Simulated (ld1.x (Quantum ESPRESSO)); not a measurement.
Ranking TM potentials for Am (Z = 95)

All share these settings but for the change named:

ld1.x (Quantum ESPRESSO) 7.5 input, shortened:

```
&input
   title='Am', zed=95., rel=1, dft='PZ', iswitch=3,
   config='[Rn] 5f7 6d0 7s1 7p1'
 /
 &inputp
   pseudotype=2, tm=.true., lloc=0,
   nlcc=.true., new_core_ps=.true., rcore=0.70
 /
4
7P  2  1   1.00   0.00  4.20  4.20  0.0
6D  3  2   0.00   0.00  3.90  3.90  0.0
5F  4  3   7.00   0.00  1.45  1.45  0.0
7S  1  0   1.00   0.00  3.30  3.30  0.0
 &test
   configts(1)='5f7 6d0 7s1 7p1'
 /
```

Cutoff: the first of the cutoffs (Ry, on a coarse ladder) from which the occupation-weighted sum of valence levels, in a spherical-Bessel basis at the reference potential, stays within 10 and 1 mRy of its value at 400 Ry; the density cutoff is not measured.

The base gives 120 Ry.

Of 8 variants that were run, those that failed, showed a ghost or another fault, or gave nearly equal values are left out.

A variant can come out equal or close to the base.

Rank these variants from softest to hardest (loose cutoff).
A. wave 5f (bound): rc 1.45 bohr becomes 5f (bound): rc 1.46 bohr
B. wave 5f (bound): rc 1.45 bohr becomes 5f (bound): rc 1.28 bohr
C. wave 5f (bound): rc 1.45 bohr becomes 5f (bound): rc 1.96 bohr
D. wave 5f (bound): rc 1.45 bohr becomes 5f (bound): rc 0.98 bohr

C (90 Ry), A (120 Ry), B (140 Ry), D (200 Ry).

Run times: 5 timed runs behind this took 3.1 to 3.4 s of wall time each (median 3.2 s), on one thread (processor not recorded).
